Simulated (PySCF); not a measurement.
The aim was a calculation of H6Al2O4, singlet, at the geometry of the source list with HF/6-31G (PySCF).

PySCF was given this input:
```python
from pyscf import gto, scf

mol = gto.M(
    atom='''
Al    1.26630000   -0.06190000   -0.02220000
Al   -1.27150000    0.06080000    0.02700000
H    -0.05730000    1.22750000    0.02390000
O     2.01580000   -0.00290000    1.43080000
H     2.37770000    0.03930000
O     1.95360000    0.01740000   -1.50510000
H     2.25900000    0.03590000   -2.39800000
H     0.05300000   -1.22380000   -0.00660000
O    -1.97770000   -0.03540000    1.49980000
H    -2.26760000   -0.07650000    2.39730000
O    -2.01000000    0.01600000   -1.43230000
H    -2.34130000    0.00360000   -2.31550000
''',
    basis='6-31g',
    charge=0,
    spin=0,
    verbose=4,
)

mf = scf.RHF(mol)
mf.kernel()
mf.analyze()
```

What the program printed (banner, timings and long lists left out):

```
Traceback (most recent call last):
  File "input.py", line 3, in <module>
  File "site-packages/pyscf/gto/mole.py", line 119, in M
  File "site-packages/pyscf/gto/mole.py", line 2558, in build
  File "site-packages/pyscf/gto/mole.py", line 394, in format_atom
  File "site-packages/pyscf/gto/mole.py", line 394, in <listcomp>
  File "site-packages/pyscf/gto/mole.py", line 372, in str2atm
ValueError: Coordinates error in H     2.37770000    0.03930000
```

Problem. What went wrong, and how is it mended?

Solution. The z coordinate of atom 5 was lost. The program stops before any SCF cycle: `ValueError: Coordinates error in H     2.37770000    0.03930000`. Mend: give three coordinates.
```diff
     atom='''
-Al    1.26630000   -0.06190000   -0.02220000
-Al   -1.27150000    0.06080000    0.02700000
-H    -0.05730000    1.22750000    0.02390000
-O     2.01580000   -0.00290000    1.43080000
-H     2.37770000    0.03930000
-O     1.95360000    0.01740000   -1.50510000
-H     2.25900000    0.03590000   -2.39800000
-H     0.05300000   -1.22380000   -0.00660000
-O    -1.97770000   -0.03540000    1.49980000
-H    -2.26760000   -0.07650000    2.39730000
-O    -2.01000000    0.01600000   -1.43230000
-H    -2.34130000    0.00360000   -2.31550000
+Al    1.266300   -0.061900   -0.022200
+Al   -1.271500    0.060800    0.027000
+H    -0.057300    1.227500    0.023900
+O     2.015800   -0.002900    1.430800
+H     2.377700    0.039300    2.300900
+O     1.953600    0.017400   -1.505100
+H     2.259000    0.035900   -2.398000
+H     0.053000   -1.223800   -0.006600
+O    -1.977700   -0.035400    1.499800
+H    -2.267600   -0.076500    2.397300
+O    -2.010000    0.016000   -1.432300
+H    -2.341300    0.003600   -2.315500
 ''',
```
The mended run converges to -786.81554 Eh.
